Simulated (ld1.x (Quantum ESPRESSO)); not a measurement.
## What one change does to a pseudopotential (Np, TM)

- Element: Np
- Generator: ld1.x (Quantum ESPRESSO) 7.5
- Type: norm-conserving Troullier–Martins (Kleinman–Bylander form)
- Functional: PBE
- Relativity: scalar-relativistic
- Frozen core: [Rn]
- Valence charge: 7
- Reference configuration: 5f4 6d1 7s2 7p0
- Partial waves: 7s (bound): rc 3.10 bohr; 6d (bound): rc 3.15 bohr; 5f (bound): rc 1.10 bohr; 7p (bound, empty): rc 4.00 bohr
- Local potential: the p channel
- Core correction: none

All-electron outer shells of the reference configuration (PBE, scalar-relativistic, ld1.x):

```
shell  level (eV)  outermost node (bohr)  outermost maximum (bohr)
   6s      -49.96                   0.76                      1.32
   6p      -23.99                   0.87                      1.58
   7s       -4.30                   1.71                      3.42
   5f       -4.27                   0.43                      1.02
   6d       -2.26                   1.05                      2.35
   7p       -1.14                   2.17                      4.92
```

Change: wave 6d (bound): rc 3.15 bohr becomes 6d (bound): rc 4.26 bohr.

Cutoffs: the cutoffs (Ry, on a coarse ladder) from which the occupation-weighted sum of valence levels, in a spherical-Bessel basis at the reference potential, stays within 10 and 1 mRy of its value at 400 Ry; they do not see the model core or the augmentation charge, which bear on the density cutoff. Errors are all-electron minus pseudo energies relative to the spin-unpolarised reference configuration.

**Question.** Predict the effect on cutoff, ghosts and configuration errors.

**Answer.** The potential gets neither clearly harder nor softer (160 Ry and 180 Ry → 160 Ry and 180 Ry); the number of tests that count goes from 6 to 7; of the 6 tests that both files solve, the error grows in 1 and shrinks in 0 by more than 15 % and 0.3 meV (median size 282.9 → 296.8 meV); neither file shows a bound ghost at the reference potential, the only one tested.

```tsv
quantity	base	changed
cutoff, loose	160 Ry	160 Ry
cutoff, tight	180 Ry	180 Ry
bound ghosts	none	none
tests counted (converged, no solver errors)	6 of 7	7 of 7
error for 5f4 6d1 7s1 7p0, meV [ΔE 6.82 eV]	+6.3	+5.9
error for 5f4 6d1 7s0 7p0, meV [ΔE 19.07 eV]	+125	+119
error for 5f4 6d0 7s0 7p0, meV [ΔE 37.42 eV]	+441	+474
error for 5f3 6d0 7s0 7p0, meV [ΔE 71.62 eV]	-906	-812
error for 5f4 6d2 7s0 7p0, meV [ΔE 8.47 eV]	+42	+51
error for 5f5 6d1 7s0 7p0, meV [ΔE 7.31 eV]	-690	-692
```

Base: Tests not counted: 5f5 6d0 7s2 7p0 (solver errors, printed error -280 eV). These tests converged, but a pseudo level misses the all-electron one widely, so the file describes the atom poorly there or has found another state: 5f5 6d1 7s0 7p0: 5f by 1.4 eV. Changed file: These tests converged, but a pseudo level misses the all-electron one widely, so the file describes the atom poorly there or has found another state: 5f5 6d1 7s0 7p0: 5f by 1.4 eV.

Run times: of two timed runs behind this, the shorter took 1.9 s of wall time and the longer 2.1 s, on one thread (processor not recorded).
